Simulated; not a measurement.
Computed with an electronic-structure code on PBE0-D4/def2-TZVP structures; ΔE is electronic, products minus reactants. CCSD(T)/CBS adds triple-zeta CCSD(T) − MP2 to the extrapolated MP2 energy (def2 sets, frozen cores). This one scheme is used for every species. DFT in def2-TZVPP. B3LYP here is the variant with VWN-RPA as its local correlation; programs differ in this. Each species was taken in one conformer, which may not be the lowest.

`CC[SiH](O)F` + `BO` → `BO[SiH](O)F` + `CC`  (ligand exchange at the Si–C bond)

| species | B3LYP-D4 energy (Eh) |
| --- | --- |
| `CC[SiH](O)F` | -545.27843 |
| `BO` | -101.96334 |
| `BO[SiH](O)F` | -567.41326 |
| `CC` | -79.87051 |

Task: Work out ΔE.

Result: ΔE = (-567.41326) + (-79.87051) − (-545.27843) − (-101.96334) = -0.04200 Eh = -110.3 kJ/mol. CCSD(T)/CBS gives -110.1 kJ/mol.

Largest T1 diagnostic among the species: 0.014.

The D4 term adds +3.1 kJ/mol with B3LYP and +1.8 kJ/mol with PBE0; it sums over pairs of atoms, weighted by their polarisabilities, and B3LYP, whose exchange is more repulsive, gets the larger term. From PBE to PBE0 (25 % exact exchange), in def2-TZVPP and without D4, ΔE moves by −6.5 kJ/mol. Leaving LDA and LC-ωPBE aside and taking each functional with its dispersion term where it has one, the values, not all of them listed here, spread over 25.7 kJ/mol, from BHLYP-D4 to revPBE-D4.

Wall-clock times of runs on species here (5 to 12 atoms): revPBE-D4/def2-TZVPP single point (4 runs), 0.55 to 2.3 s each; PBE0-D4/def2-TZVP vibrational analysis (4 runs), 13 s to 2.9 min each. They ran on 2 to 4 threads of Arm Neoverse V1 or Arm Neoverse V2 (where recorded). Some hosts were shared, so the times are rough. The program was a development build.
